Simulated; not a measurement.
Au, 79 electrons, occupied as [Xe] 4f14 5d10 6s1 (the NIST ground configuration). All-electron calculation, Dirac Kohn-Sham, BLYP, spin-unpolarised, spherical densities, point nucleus. Program: a radial shooting solver on a logarithmic mesh with Libxc functionals.

Radial electron density D(r) = 4 pi r^2 rho(r):

```
   r/bohr * D(r) (the largest magnitude, 147, reaches the edge; | marks zero)
 0.001004 |   *
  0.00136 |     *
 0.001858 |         *
 0.002518 |             *
 0.003413 |                   *
 0.004625 |                           *
 0.006268 |                                  *
 0.008564 |                                        *
  0.01161 |                                          *
  0.01573 |                                        *
  0.02132 |                                     *
  0.02889 |                                        *
  0.03947 |                                                 *
  0.05349 |                                                      *
   0.0725 |                                               *
  0.09825 |                                           *
   0.1332 |                                                  *
   0.1819 |                                           *
   0.2465 |                            *
   0.3341 |                               *
   0.4528 |                            *
   0.6137 |              *
   0.8318 |        *
    1.136 |     *
     1.54 |  *
    2.087 |*
    2.829 |*
    3.834 *
    5.237 *
    7.098 *
    9.619 *
```

D(r) has 4 maxima, at r = 0.0114, 0.0518, 0.144, 0.374 bohr, and minima at 0.0224, 0.0929, 0.265 bohr, inside which lie 2.03, 11.07, 29.96 electrons.

Timing: the calculation behind this took 0.2 s of wall time on one thread (processor not recorded).
